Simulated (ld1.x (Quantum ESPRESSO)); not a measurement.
# Logarithmic derivatives: Cu (Z = 29), TM

Cu, norm-conserving Troullier–Martins (Kleinman–Bylander form), made with ld1.x (Quantum ESPRESSO) 7.5 (LDA (PZ), scalar-relativistic). Core [Ar], reference 3d10 4s1 4p0. Waves: 4p (bound, empty): rc 2.25 bohr; 3d (bound): rc 1.10 bohr; 4s (bound): rc 1.75 bohr. Local part: the s channel. Core correction: none.

The phase is arctan(r·u′/u) with u = r·R(r), unwrapped; energies in Ry, scanned from -2 to 5 Ry. A pole is an energy at which the radial function vanishes at the test radius. The pseudo phase is shifted by a multiple of π to meet the all-electron one at the reference energy, and phase errors are pseudo minus all-electron; the curves can meet again beyond the range given. Levels narrower than the energy grid can be missing from the lists of poles.

**Question.** For each channel, where are the poles, and over which energies does the pseudopotential scatter like the atom?

**Answer.**

| channel | radius (bohr) | reference energy (Ry) | poles, all-electron | poles, pseudo | unbroken range about the reference energy with phases within 0.05 rad | phase error 1 Ry above the reference energy (rad) |
| --- | --- | --- | --- | --- | --- | --- |
| s | 2.46 | -0.36 | 1.61 | 1.54 | below 3.1 | -0.004 |
| p | 2.46 | -0.06 | 2.73 | 2.70 | the whole range | -0.004 |
| d | 2.46 | -0.39 | -0.26, 4.75 | -0.26 | below 0.8 | +0.035 |

Phases in the s channel:

```csv
E (Ry),all-electron,pseudo
-2.00,1.192,1.190
-1.76,1.149,1.147
-1.52,1.090,1.088
-1.28,1.005,1.003
-1.04,0.873,0.871
-0.80,0.649,0.648
-0.56,0.254,0.253
-0.32,-0.321,-0.321
-0.08,-0.811,-0.812
0.16,-1.100,-1.102
0.40,-1.266,-1.269
0.64,-1.370,-1.375
0.88,-1.442,-1.447
1.12,-1.494,-1.501
1.36,-1.535,-1.543
1.60,-1.569,-1.579
1.84,-1.598,-1.611
2.08,-1.625,-1.640
2.32,-1.649,-1.669
2.56,-1.673,-1.698
2.80,-1.697,-1.730
3.04,-1.723,-1.766
3.28,-1.750,-1.809
3.52,-1.781,-1.865
3.76,-1.817,-1.943
4.00,-1.861,-2.063
4.24,-1.917,-2.272
4.48,-1.992,-2.677
4.72,-2.099,-3.344
4.96,-2.263,-3.906
```

Cost: the run behind this took 1.2 s (wall time) on one thread (processor not recorded).
